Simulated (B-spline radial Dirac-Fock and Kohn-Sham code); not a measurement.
## Binding energies of Cf⁵⁸⁺

System: Cf⁵⁸⁺, configuration [Kr] 4d4; nuclear rms radius 5.8435 fm (A = 251).

Input of the calculation (task.json; shells as n, l, electrons):

```json
{"items": [{
  "Z": 98,
  "q": 58,
  "cfg": [[1, 0, 2], [2, 0, 2], [2, 1, 6], [3, 0, 2], [3, 1, 6], [3, 2, 10], [4, 0, 2], [4, 1, 6], [4, 2, 4]],
  "A": 251,
  "rrms": 5.8435,
  "do": ["binding"]
}]}
```

Command: `python xray_run.py task.json out`

Method: Dirac-Fock (average of configuration) total-energy differences with a finite nucleus, the Breit interaction including its frequency dependence, and self-energy and vacuum-polarisation corrections. Computed with a radial B-spline solver. Correlation energy is missing from these numbers. Energies are counted from the vacuum level.

All terms are in eV, carry their sign (relaxation lowers the binding energy) and add up to the binding energy; ⟨r⟩ is the mean radius of the orbital in the initial state.

| subshell | −ε (Koopmans) | relaxation | Gaunt | retardation | QED | binding energy | ⟨r⟩ (bohr) |
| --- | --- | --- | --- | --- | --- | --- | --- |
| K | 139247.4 | -72.41 | -668.78 | 65.71 | -321.72 | 138250.2 | 0.012 |
| L1 | 29486.0 | -29.41 | -86.22 | 7.07 | -55.65 | 29321.8 | 0.051 |
| L2 | 28586.0 | -35.37 | -141.99 | 12.69 | -6.23 | 28415.1 | 0.041 |
| L3 | 23309.0 | -28.39 | -87.49 | 21.34 | -7.72 | 23206.8 | 0.052 |
| M1 | 9994.2 | -7.75 | -19.31 | 1.74 | -13.40 | 9955.5 | 0.132 |
| M2 | 9592.6 | -8.92 | -30.67 | 2.33 | -1.94 | 9553.4 | 0.123 |
| M3 | 8309.8 | -6.87 | -18.85 | 4.75 | -2.25 | 8286.6 | 0.142 |
| M4 | 7700.4 | -9.18 | -13.93 | 1.36 | 0.83 | 7679.5 | 0.122 |
| M5 | 7450.4 | -8.39 | -10.12 | 1.50 | 0.23 | 7433.6 | 0.128 |
| N1 | 4631.1 | -1.21 | -6.42 | 0.69 | -4.35 | 4619.8 | 0.268 |
| N2 | 4440.5 | -1.38 | -9.83 | 0.84 | -0.61 | 4429.6 | 0.263 |
| N3 | 4018.1 | -1.05 | -6.08 | 1.69 | -0.75 | 4011.9 | 0.290 |
| N4,5 | 3702.1 | -1.16 | -3.58 | 0.62 | 0.13 | 3698.1 | 0.285 |

For the deepest level, K (1s), the Breit terms make up -0.436 % of the binding energy, QED -0.233 % and orbital relaxation -0.052 %.

Spin-orbit splittings: 2p 5208.3 eV, 3p 1266.7 eV, 3d 245.9 eV, 4p 417.6 eV.

Going to the tabulated ground configuration of the next ion removes an electron from N4,5 (4d), computed at 3698.1 eV. NIST lists 3747 ± 6 eV as the ionisation energy of this species (theoretical), +48.88 eV from the computed value. Where a p, d or f shell is open in either ion the computed value averages over both j values and all terms, while the table refers to the lowest levels; that difference holds spin-orbit splitting (largest in heavy or highly charged ions), term energies where several electrons share open shells, and correlation, and it can reach 10 % or more.
